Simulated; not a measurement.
Values are calculated unless marked as measured or tabulated.
All-electron atom: Cn in [Rn] 5f14 6d10 7s2 (a chosen configuration; the ground configuration is not known).

Code: a radial shooting solver on a logarithmic mesh with Libxc functionals. Model: non-relativistic Kohn-Sham, r2SCAN, spin-polarised, spherical densities, point nucleus; meta-GGA in the generalised Kohn-Sham scheme; relativity is left out, which matters for an element this heavy.

Energy parts (eV):
| part | energy |
|---|---|
| total | -1114131.95 |
| kinetic | 1113950.20 |
| electron-nucleus | -2640828.02 |
| Hartree | 429104.32 |
| exchange-correlation | -16358.45 |

Orbitals (lengths in bohr, moments of r in powers of bohr; r(max) is where P^2 peaks):
1s: occ. 2; eigenvalue (eV) -151260.6; r(max) 0.008960; <1/r> 111.4
2s: occ. 2; eigenvalue (eV) -27348.39; r(max) 0.04821; <1/r> 26.65
2p: occ. 6; eigenvalue (eV) -26621.71; r(max) 0.03724; <1/r> 26.70
3s: occ. 2; eigenvalue (eV) -7380.788; r(max) 0.1287; <1/r> 10.69
3p: occ. 6; eigenvalue (eV) -7010.594; r(max) 0.1201; <1/r> 10.66
3d: occ. 10; eigenvalue (eV) -6319.095; r(max) 0.09298; <1/r> 10.62
4s: occ. 2; eigenvalue (eV) -2086.717; r(max) 0.2736; <1/r> 5.042
4p: occ. 6; eigenvalue (eV) -1903.634; r(max) 0.2690; <1/r> 4.971
4d: occ. 10; eigenvalue (eV) -1559.831; r(max) 0.2550; <1/r> 4.842
4f: occ. 14; eigenvalue (eV) -1076.681; r(max) 0.2093; <1/r> 4.663
5s: occ. 2; eigenvalue (eV) -512.2212; r(max) 0.5356; <1/r> 2.479
5p: occ. 6; eigenvalue (eV) -431.4971; r(max) 0.5437; <1/r> 2.398
5d: occ. 10; eigenvalue (eV) -284.8032; r(max) 0.5605; <1/r> 2.225
5f: occ. 14; eigenvalue (eV) -97.3314; r(max) 0.5949; <1/r> 1.896
6s: occ. 2; eigenvalue (eV) -80.7349; r(max) 1.082; <1/r> 1.116
6p: occ. 6; eigenvalue (eV) -54.1341; r(max) 1.149; <1/r> 1.021
6d: occ. 10; eigenvalue (eV) -12.8100; r(max) 1.365; <1/r> 0.7787
7s: occ. 2; eigenvalue (eV) -4.9905; r(max) 2.820; <1/r> 0.3667

The highest occupied level is 7s at -4.991 eV. The electron density at the nucleus is 1.021e+06 e/bohr^3. The density falls to 0.001 e/bohr^3 at r = 4.77 bohr. Virial ratio -V/T = 2.00016.

Time and hardware: the run behind this took 0.53 s (wall time) on one thread (processor not recorded).
